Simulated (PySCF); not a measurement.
# At(2+): excitation energy

At(2+) [Xe] 4f14 5d10 6s2 6p3 (4S) → At(2+) [Xe] 4f14 5d10 6s2 6p2 7s1 (4P), as a difference of total energies. Computed with PySCF 2.14 in aug-cc-pwCVTZ-DK3 (11s10p8d5f1g, 125 functions), with the spin-free X2C one-electron Hamiltonian (Gaussian nucleus). Correlated levels: valence: [Xe] 4f14 5d10 frozen. The calculations carry no spin-orbit coupling.

```json
{"method": "UHF", "excitation energy (eV)": "13.552"}
{"method": "MP2 (valence)", "excitation energy (eV)": "13.539"}
{"method": "SCS-MP2 (valence)", "excitation energy (eV)": "13.552"}
{"method": "CCSD (valence)", "excitation energy (eV)": "13.568"}
{"method": "CCSD(T) (valence)", "excitation energy (eV)": "13.538"}
```

Spin-orbit coupling is strong in these open shells (close to jj coupling). The scalar numbers leave it out and a first-order estimate fails, so it can dominate the gap to the real levels.

The promoted electron is Rydberg-like, and one or two diffuse shells describe it only roughly, which tends to raise the upper state.

The coupled-cluster amplitudes are large for the upper state (T1 above 0.03 or a double amplitude above 0.15), so a single reference is strained.
